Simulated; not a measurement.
Results of a calculation; reference values are marked as such.
Q: Species: U LX. Configuration: [Ar] 3d10 4s2 4p3 (the NIST ground configuration). Code: a radial shooting solver on a logarithmic mesh with Libxc functionals. Model: Dirac Kohn-Sham, PBE, spin-unpolarised, spherical densities, point nucleus; open shells are shared between the two j in proportion to 2j + 1.

Spin-orbit splittings of the eigenvalues, e(l+1/2) - e(l-1/2), with zeta = 2 splitting/(2l+1) and mean radii in bohr:

| shell | occ. | splitting (eV) | zeta (eV) | <r> j=l-1/2 | <r> j=l+1/2 |
|---|---|---|---|---|---|
| 2p | 6 | 3843 | 2562 | 0.04568 | 0.05586 |
| 3p | 6 | 921.1 | 614.1 | 0.1358 | 0.1529 |
| 3d | 10 | 189.8 | 75.93 | 0.1315 | 0.1366 |
| 4p | 3 | ? | ? | 0.2823 | 0.3066 |

Estimate the 4p splitting.

A: 317.6 eV (zeta = 211.7 eV).

The calculation behind this needed 0.09 s of wall time on one thread (processor not recorded).
